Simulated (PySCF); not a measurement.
Compound: C₃H₁₂OSi₂.
Bonds: C1–C2, C2–C3, C2–Si4, Si4–O5, O5–Si6. Hydrogens: H7, H8, H9 on C1; H10 on C2; H11, H12, H13 on C3; H14, H15 on Si4; H16, H17, H18 on Si6.

Theory: TDDFT CAM-B3LYP/def2-SVPD, vertical, gas phase, core orbitals frozen in the response in PySCF 2.14.0, density-fitted response routines. Isolated species at its GFN2-xTB geometry (one conformer only). Torsions of this conformer, `[CH3:1][CH:2]([CH3:3])[SiH2:4][O:5][SiH3:6]`: C1–C2–Si4–O5 57°.

Orbital energies (eV): HOMO-3 -10.92, HOMO-2 -10.61, HOMO-1 -9.81, HOMO -9.16, LUMO 0.94, LUMO+1 1.27, LUMO+2 1.57.

Computed singlets:

```
state  E (eV)       f
   S1    7.06  0.0032
   S2    7.36  0.0078
   S3    7.58  0.0055
   S4    7.99  0.0057
   S5    8.34   0.042
   S6    8.37   0.010
   S7    8.38   0.066
   S8    8.42   0.147
```

Assign a leading configuration to S1, S2 and S3 and set E beside the orbital difference Δε.

| state | leading configuration | weight | Δε (eV) | E (eV) | E − Δε (eV) | f | other configurations |
| --- | --- | --- | --- | --- | --- | --- | --- |
| S1 | HOMO→LUMO | 0.81 | 10.10 | 7.06 | -3.04 | 0.0032 | – |
| S2 | HOMO-1→LUMO | 0.87 | 10.75 | 7.36 | -3.38 | 0.0078 | – |
| S3 | HOMO→LUMO+1 | 0.67 | 10.42 | 7.58 | -2.84 | 0.0055 | H→L+2 (17%) |

E − Δε runs from -3.38 to -2.84 eV. By orbital difference alone the order would be S1, S3, S2.

H and L stand for HOMO and LUMO. The other states: S4 7.99 eV, f 0.0057, H-2→L (40%), H→L+4 (13%), H→L+2 (11%); S5 8.34 eV, f 0.042, H→L+3 (24%), H-1→L+1 (21%), H-1→L+4 (10%); S6 8.37 eV, f 0.010, H-1→L+2 (18%), H→L+3 (17%), H-5→L (11%); S7 8.38 eV, f 0.066, H-1→L+1 (43%), H→L+3 (26%); S8 8.42 eV, f 0.147, H→L+4 (43%), H→L+2 (27%), H→L+1 (11%).

Which computed triplets share their leading configuration (75% or more) with a singlet, and how far apart are the partners?

```
configuration  triplet  E(T) (eV)  singlet  E(S) (eV)  E(S) − E(T) (eV)
  HOMO-1→LUMO       T2       7.02       S2       7.36             +0.34
```

The 3 triplets are Tamm–Dancoff values, the singlets full response.

Summed over the main configurations (up to three a state, each over 8%) of all 8 singlets, the electron leaves HOMO with weight 3.38, HOMO-1 with weight 1.80, HOMO-2 with weight 0.40 and HOMO-5 with weight 0.11.

On an Arm Neoverse V1 with one thread, shared host with 32 logical CPUs at a one-minute load of 25, this took 62 s of wall time and 1.0 GiB of memory at its peak.
